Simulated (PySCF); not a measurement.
Compound: C12H14.
Atom-mapped SMILES: `[cH:1]1[cH:2][c:3]2[c:4]([c:5]([CH:6]3[CH2:7][CH2:8][CH2:9][CH2:10]3)[cH:11]1)[CH2:12]2`

Geometry (PBE0-D3(BJ)/def2-SVP, Å), atoms numbered from 1 in this order:
```xyz
26
C12H14 angstrom
C      2.706   -0.339    0.596
C      3.312    0.649   -0.205
C      2.409    1.317   -1.006
C      1.084    1.070   -1.032
C      0.432    0.115   -0.269
C     -1.051   -0.128   -0.269
C     -1.688   -0.111   -1.684
C     -2.572    1.135   -1.728
C     -3.071    1.258   -0.292
C     -1.815    0.968    0.525
C      1.328   -0.592    0.563
C      1.590    2.148   -1.937
H      3.328   -0.935    1.269
H      4.387    0.836   -0.169
H     -1.228   -1.107    0.202
H     -0.926   -0.126   -2.478
H     -2.307   -1.012   -1.819
H     -3.379    1.067   -2.473
H     -1.965    2.021   -1.983
H     -3.842    0.493   -0.097
H     -3.517    2.238   -0.061
H     -2.019    0.665    1.563
H     -1.192    1.876    0.575
H      0.927   -1.378    1.210
H      1.647    1.967   -3.021
H      1.390    3.203   -1.692
```

Definitions: NICS(0) = −σiso at the ring centroid; NICS(1) = −σiso and NICS(1)zz = −σzz at ±1 Å along the ring normal z. Level: GIAO PBE0/pcSseg-1 (PySCF, non-relativistic, gas phase) on the PBE0-D3(BJ)/def2-SVP geometry, one conformer.

Ring bond lengths (Å), with Mayer bond orders in brackets: C1–C2 1.408 (1.40), C2–C3 1.379 (1.44), C3–C4 1.349 (1.21), C4–C5 1.385 (1.38), C5–C11 1.413 (1.39), C11–C1 1.401 (1.48); C3–C4 1.349 (1.21), C4–C12 1.495 (1.01), C12–C3 1.493 (1.01); C6–C7 1.552 (1.02), C7–C8 1.529 (1.02), C8–C9 1.525 (1.02), C9–C10 1.526 (1.03), C10–C6 1.554 (0.99).

Task: Give the NICS values of each ring in ppm.

Result: 
```tsv
ring	type	NICS(0)	NICS(1), two faces	NICS(1)zz, two faces	rms pucker (Å)	centre to ring atoms, mean (Å)
C1–C2–C3–C4–C5–C11	6-membered carbocycle; formal bonds all aromatic	-8.7	-11.5 / -11.6	-26.3 / -26.6	0.00	1.39
C3–C4–C12	3-membered carbocycle; formal bonds 1 aromatic, 2 single	-22.1	-7.4 / -7.3	-13.5 / -13.8	0.00	0.83
C6–C7–C8–C9–C10	5-membered carbocycle; formal bonds all single	-4.9	-3.6 / -3.1	-4.7 / -3.6	0.18	1.29
```

Task: What can be read from them?

Result: 
- C1–C2–C3–C4–C5–C11: mean NICS(1)zz -26.5 ppm, shielded, aromatic by this magnetic criterion (flat ring, no four-coordinate atom), though in fused rings the probe also feels the neighbouring ring.
- C3–C4–C12: mean NICS(1)zz -13.7 ppm, shielded. C12 has four or more neighbours, and the NICS criterion for π rings isn't applied. NICS(0) lies 15 ppm below the mean NICS(1).
- C6–C7–C8–C9–C10: mean NICS(1)zz -4.2 ppm, shielded. C6, C7, C8, C9, C10 have four or more neighbours, so the value isn't read as a sign of a π ring current. A hydrogen on C9, outside the ring, lies only 1.38 Å from a NICS(1) probe, which then mostly feels that atom.

Task: And the bond-length index? HOMA takes Krygowski's 1993 parameters.

Result: 
- C1–C2–C3–C4–C5–C11: HOMA 0.88 = 1 − EN − GEO, with mean bond length 1.389 Å, EN = α(Ropt − mean)² = 0.000 and GEO = α × variance = 0.122. The geometric and the magnetic index point the same way.

Task: What field does 1 T along the ring normal induce along that normal at the second NICS(1) probe listed for ring C1–C2–C3–C4–C5–C11, 1 Å off the ring?

Result: NICSzz × B0 = -26.6 ppm × 1 T = -27 μT, against the applied field.

Task: How shielded are the nuclei of the rings and their hydrogens (means over atoms taken as equivalent)?

Result: 
```csv
atoms,environment,σ isotropic (ppm),"principal values of the symmetric part, first atom (ppm)"
C1,aromatic CH carbon,49.8,"-51.0, 32.1, 168.2"
C2,aromatic CH carbon,67.5,"-8.1, 34.0, 176.7"
C3,substituted aromatic carbon,52.8,"-103.7, 38.1, 223.8"
C4,substituted aromatic carbon,58.6,"-91.8, 45.7, 221.9"
C5,substituted aromatic carbon,39.1,"-30.0, -13.8, 161.2"
C6,benzylic-type carbon,140.9,"121.2, 143.1, 158.6"
C7 (×2),ring CH2 carbon,144.8,"120.5, 151.7, 169.0"
C8 (×2),ring CH2 carbon,152.9,"131.7, 160.7, 167.8"
C11,aromatic CH carbon,50.4,"-44.4, 41.0, 154.7"
C12,benzylic-type carbon,164.1,"131.5, 154.8, 206.0"
H13,aromatic hydrogen,24.09,"20.4, 25.3, 26.6"
H14,aromatic hydrogen,24.09,"20.0, 25.1, 27.2"
H15,methine hydrogen,28.40,"23.8, 26.9, 34.6"
H16 (×2),methylene hydrogen,29.80,"25.6, 29.1, 33.6"
```

The list is cut; further classes of hydrogen are left out.

Task: How do the values depend on the level or the medium?

Result: 
```csv
level,"NICS(0), C1–C2–C3–C4–C5–C11","mean NICS(1)zz, C1–C2–C3–C4–C5–C11","NICS(0), C3–C4–C12","mean NICS(1)zz, C3–C4–C12","NICS(0), C6–C7–C8–C9–C10","mean NICS(1)zz, C6–C7–C8–C9–C10"
"PBE0/pcSseg-1, gas",-8.7,-26.5,-22.1,-13.7,-4.9,-4.2
"WP04/pcSseg-1, gas",-8.8,-25.8,-22.1,-13.6,-4.4,-3.3
```

The geometry is the same throughout.

Wall times with 26 atoms in the input: PBE0/pcSseg-1 NMR shielding, 59 s; WP04/pcSseg-1 NMR shielding, 63 s. They ran on 2 threads of Intel Xeon Platinum 8259CL. Each time covers all that its run computed. The hosts were shared with other jobs.
